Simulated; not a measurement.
Born–Oppenheimer molecular dynamics of CH8AlClSi2 (13 atoms, charge 0, multiplicity 1). It starts from a relaxed structure.

Theory: RKS PBE0-D4/STO-3G.

```json
{
  "ensemble": "NVE (velocity Verlet)",
  "time step": "0.5 fs",
  "steps asked": "150",
  "starting velocities drawn for": "1000 K",
  "seed": "842875"
}
```

Frames 2.5 fs apart, positions in Å, forces in eV/Å.

Velocities at 5.0 fs (Å/ps):

```
Si -6.66 1.26 -0.15
Al 2.69 4.09 -0.17
C -1.33 4.26 2.10
Si 2.52 -3.16 -0.08
Cl -1.14 -1.77 1.18
H 10.01 -14.62 22.51
H -1.37 24.85 2.97
H 39.62 -29.08 -8.24
H 13.33 -4.48 -22.43
H -9.08 -4.47 -11.62
H 43.28 -24.11 -7.49
H 42.13 21.96 0.60
H -38.43 -15.36 -31.74
```

```xyz
13
Properties=species:S:1:pos:R:3:forces:R:3 time_fs=5.0 energy_less_start_eV=0.630 T=560
Si -2.208 0.820 0.115 0.65 -0.18 0.05
Al -0.036 1.172 0.879 -0.89 1.27 0.75
C 1.343 0.034 0.335 1.58 -2.82 -0.39
Si 1.274 -1.669 -0.573 -3.14 0.60 -0.45
Cl 1.452 1.419 -0.968 0.20 0.28 -0.47
H -2.772 2.135 -0.367 -0.03 -1.44 0.83
H -2.271 -0.113 -1.031 0.02 0.60 0.61
H -2.864 0.065 1.240 -0.09 1.14 -1.08
H 0.457 2.250 1.872 -0.50 -0.68 -0.58
H 2.350 0.004 0.795 -0.27 0.78 0.31
H 2.435 -1.982 -1.320 0.72 0.00 -0.31
H 0.082 -1.552 -1.491 1.35 -0.22 0.69
H 0.934 -2.811 0.285 0.39 0.68 0.04
13
Properties=species:S:1:pos:R:3:forces:R:3 time_fs=7.5 energy_less_start_eV=0.705 T=506
Si -2.223 0.823 0.115 2.67 -0.68 0.99
Al -0.030 1.183 0.879 -1.55 0.32 -0.26
C 1.343 0.037 0.339 0.74 -3.08 -0.76
Si 1.278 -1.676 -0.574 0.69 0.27 -0.46
Cl 1.449 1.415 -0.966 0.22 0.30 -0.59
H -2.757 2.070 -0.291 -1.02 0.48 0.23
H -2.275 -0.041 -1.014 -0.02 -0.26 -0.51
H -2.774 0.024 1.194 -0.83 0.62 -0.14
H 0.478 2.226 1.806 -0.13 0.25 0.31
H 2.331 0.017 0.780 0.67 0.76 0.78
H 2.542 -2.036 -1.333 -1.31 0.56 0.99
H 0.212 -1.503 -1.482 -0.53 -0.03 -0.90
H 0.851 -2.829 0.209 0.40 0.50 0.32
13
Properties=species:S:1:pos:R:3:forces:R:3 time_fs=10.0 energy_less_start_eV=0.863 T=398
Si -2.232 0.824 0.117 3.96 -0.57 0.85
Al -0.028 1.196 0.879 -1.84 -0.64 -1.14
C 1.347 0.025 0.339 1.10 -2.50 -0.17
Si 1.283 -1.683 -0.576 2.11 0.52 -0.06
Cl 1.447 1.411 -0.964 0.18 0.26 -0.64
H -2.800 2.032 -0.200 -1.57 1.68 -0.09
H -2.279 0.019 -1.026 -0.04 -0.64 -1.08
H -2.733 0.017 1.141 -1.39 -0.31 0.98
H 0.491 2.217 1.757 0.22 1.00 0.98
H 2.341 0.073 0.808 -0.04 0.41 0.36
H 2.580 -2.059 -1.293 -1.50 0.57 1.09
H 0.316 -1.455 -1.523 -1.39 0.15 -1.71
H 0.790 -2.820 0.153 0.21 0.07 0.62
13
Properties=species:S:1:pos:R:3:forces:R:3 time_fs=12.5 energy_less_start_eV=0.388 T=728
Si -2.234 0.825 0.120 2.32 0.58 -0.03
Al -0.030 1.206 0.876 -1.14 -0.38 -0.80
C 1.357 0.001 0.339 1.33 -1.11 0.68
Si 1.292 -1.689 -0.578 -0.87 1.48 -0.96
Cl 1.445 1.408 -0.964 0.12 0.16 -0.59
H -2.928 2.075 -0.110 -0.33 -0.31 0.22
H -2.285 0.046 -1.094 -0.06 0.07 -0.03
H -2.771 -0.003 1.138 -0.96 -0.19 0.47
H 0.514 2.259 1.760 -0.10 0.33 0.44
H 2.349 0.153 0.857 -0.91 -0.25 -0.30
H 2.538 -2.051 -1.193 0.30 -0.03 0.14
H 0.350 -1.402 -1.651 0.24 -0.29 0.16
H 0.743 -2.804 0.132 0.07 -0.05 0.61
13
Properties=species:S:1:pos:R:3:forces:R:3 time_fs=15.0 energy_less_start_eV=0.615 T=572
Si -2.231 0.826 0.124 -0.18 0.74 0.19
Al -0.035 1.217 0.872 -0.14 0.13 -0.15
C 1.373 -0.029 0.342 -0.06 0.34 0.71
Si 1.299 -1.691 -0.582 -3.50 1.89 -1.11
Cl 1.443 1.405 -0.965 0.07 0.01 -0.43
H -3.075 2.104 -0.009 1.03 -1.76 0.14
H -2.295 0.075 -1.164 -0.04 0.60 0.96
H -2.862 -0.030 1.159 0.11 0.53 -0.76
H 0.529 2.319 1.789 -0.58 -0.68 -0.40
H 2.311 0.218 0.890 -0.25 -0.69 -0.23
H 2.516 -2.046 -1.084 2.28 -0.73 -0.73
H 0.393 -1.366 -1.774 1.11 -0.65 1.54
H 0.700 -2.790 0.145 0.14 0.25 0.27
13
Properties=species:S:1:pos:R:3:forces:R:3 time_fs=17.5 energy_less_start_eV=0.549 T=616
Si -2.228 0.829 0.128 -1.26 0.44 0.89
Al -0.039 1.227 0.867 0.36 -0.09 -0.10
C 1.388 -0.057 0.348 -1.90 1.30 0.17
Si 1.300 -1.690 -0.588 -0.91 0.74 -1.04
Cl 1.441 1.402 -0.966 0.05 -0.15 -0.19
H -3.166 2.038 0.098 1.34 -1.32 -0.23
H -2.307 0.138 -1.182 -0.02 0.44 0.82
H -2.949 -0.030 1.140 0.79 0.55 -1.08
H 0.512 2.343 1.797 -0.61 -0.89 -0.57
H 2.260 0.245 0.913 0.99 -0.65 0.29
H 2.608 -2.079 -1.010 0.38 -0.28 -0.05
H 0.497 -1.365 -1.813 0.60 -0.52 1.15
H 0.666 -2.761 0.175 0.19 0.43 -0.06
13
Properties=species:S:1:pos:R:3:forces:R:3 time_fs=20.0 energy_less_start_eV=0.566 T=604
Si -2.227 0.833 0.135 -0.10 -0.11 1.43
Al -0.043 1.237 0.862 0.24 -1.09 -0.72
C 1.394 -0.079 0.355 -1.96 2.17 0.42
Si 1.299 -1.687 -0.597 2.94 -0.59 0.70
Cl 1.440 1.399 -0.967 0.07 -0.24 0.03
H -3.184 1.900 0.192 0.27 0.75 -0.49
H -2.320 0.225 -1.156 -0.05 -0.16 -0.36
H -2.992 -0.001 1.062 0.70 -0.38 -0.29
H 0.461 2.318 1.774 -0.18 -0.15 0.02
H 2.260 0.232 0.948 0.65 -0.78 -0.07
H 2.723 -2.127 -0.942 -1.82 0.35 0.43
H 0.631 -1.395 -1.792 -0.80 0.02 -0.95
H 0.642 -2.708 0.202 0.04 0.22 -0.16
13
Properties=species:S:1:pos:R:3:forces:R:3 time_fs=22.5 energy_less_start_eV=0.853 T=405
Si -2.227 0.837 0.143 1.66 -0.41 0.87
Al -0.047 1.244 0.855 -0.04 -2.16 -1.43
C 1.391 -0.090 0.364 -1.17 2.54 0.85
Si 1.303 -1.685 -0.604 3.56 -0.67 1.60
Cl 1.438 1.395 -0.969 0.14 -0.25 0.22
H -3.187 1.807 0.260 -0.95 2.49 -0.41
H -2.336 0.303 -1.150 -0.04 -0.42 -1.09
H -2.997 0.003 0.969 0.10 -1.60 0.80
H 0.399 2.286 1.755 0.32 0.82 0.83
H 2.296 0.173 0.978 -0.32 -0.76 -0.73
H 2.739 -2.157 -0.850 -1.87 0.41 0.27
H 0.724 -1.424 -1.823 -1.16 0.19 -1.70
H 0.620 -2.643 0.221 -0.22 -0.18 -0.08
13
Properties=species:S:1:pos:R:3:forces:R:3 time_fs=25.0 energy_less_start_eV=0.472 T=669
Si -2.223 0.840 0.154 -0.15 0.13 -0.04
Al -0.050 1.247 0.845 0.22 -1.82 -0.95
C 1.382 -0.088 0.378 -1.11 1.89 0.31
Si 1.315 -1.684 -0.608 0.16 0.51 -0.06
Cl 1.437 1.391 -0.970 0.23 -0.18 0.35
H -3.232 1.844 0.302 0.31 1.02 -0.34
H -2.353 0.360 -1.200 0.12 0.02 -0.12
H -2.991 -0.079 0.915 0.31 -1.16 0.54
H 0.353 2.296 1.779 0.26 0.56 0.55
H 2.318 0.071 0.968 -0.28 -0.16 -0.54
H 2.655 -2.166 -0.743 0.30 -0.25 -0.14
H 0.754 -1.446 -1.937 -0.06 -0.23 0.59
H 0.585 -2.588 0.233 -0.31 -0.33 -0.15
13
Properties=species:S:1:pos:R:3:forces:R:3 time_fs=27.5 energy_less_start_eV=0.634 T=558
Si -2.220 0.843 0.165 -2.35 -0.03 -0.44
Al -0.053 1.246 0.833 0.59 -0.54 0.32
C 1.367 -0.078 0.393 -1.23 0.81 -0.67
Si 1.327 -1.682 -0.612 -3.06 1.26 -0.74
Cl 1.436 1.387 -0.971 0.32 -0.07 0.39
H -3.260 1.942 0.325 1.53 -0.84 -0.24
H -2.363 0.418 -1.257 0.27 0.36 0.95
H -2.964 -0.225 0.891 0.95 0.48 -0.33
H 0.322 2.336 1.832 -0.06 -0.48 -0.45
H 2.326 -0.040 0.928 0.25 0.52 0.06
H 2.590 -2.191 -0.643 2.36 -0.95 -0.28
H 0.777 -1.479 -2.022 0.54 -0.35 1.86
H 0.534 -2.551 0.236 -0.10 -0.15 -0.43
13
Properties=species:S:1:pos:R:3:forces:R:3 time_fs=30.0 energy_less_start_eV=0.573 T=599
Si -2.222 0.846 0.175 -2.05 -0.46 -0.48
Al -0.055 1.244 0.822 0.45 0.23 1.02
C 1.346 -0.063 0.404 -0.20 -0.25 -1.05
Si 1.333 -1.678 -0.617 -1.32 0.06 0.38
Cl 1.436 1.383 -0.971 0.36 0.07 0.32
H -3.204 1.998 0.333 1.23 -1.22 0.01
H -2.358 0.495 -1.263 0.25 0.25 0.86
H -2.884 -0.346 0.851 0.83 1.36 -0.53
H 0.288 2.350 1.862 -0.10 -0.90 -0.89
H 2.343 -0.120 0.889 -0.16 0.99 0.18
H 2.641 -2.264 -0.559 0.28 0.01 -0.26
H 0.829 -1.532 -2.006 0.32 -0.11 1.02
H 0.476 -2.524 0.214 0.12 -0.02 -0.59
13
Properties=species:S:1:pos:R:3:forces:R:3 time_fs=32.5 energy_less_start_eV=0.622 T=565
Si -2.227 0.848 0.184 0.49 -0.90 -0.29
Al -0.056 1.242 0.813 -0.20 0.04 0.75
C 1.324 -0.049 0.411 0.93 -1.04 -1.27
Si 1.337 -1.674 -0.621 1.19 -1.06 2.93
Cl 1.436 1.378 -0.970 0.36 0.20 0.20
H -3.081 1.988 0.344 -0.36 0.04 0.46
H -2.339 0.585 -1.223 0.10 -0.09 -0.32
H -2.758 -0.392 0.782 -0.01 0.87 -0.02
H 0.249 2.315 1.843 0.16 -0.35 -0.41
H 2.350 -0.143 0.859 -0.65 1.18 0.21
H 2.712 -2.337 -0.492 -1.70 1.00 -0.40
H 0.897 -1.591 -1.938 -0.41 0.25 -1.44
H 0.425 -2.499 0.157 0.11 -0.14 -0.40
```

Of the whole run (75 fs, mean temperature of the second half 533 K): The conserved energy stayed within 0.55 meV per atom of its start (net change 0.22 meV per atom), so the integration is sound. The temperature averaged 0.53 of the 1000 K drawn at the start: a run that starts near a minimum puts about half its kinetic energy into the potential. A run of 0.075 ps of so small a system gives no equilibrium averages. Limits of this set-up: minimal basis.

The run took 15 min on 1 thread of Arm Neoverse N1 (shared host), peak memory 0.14 GiB.
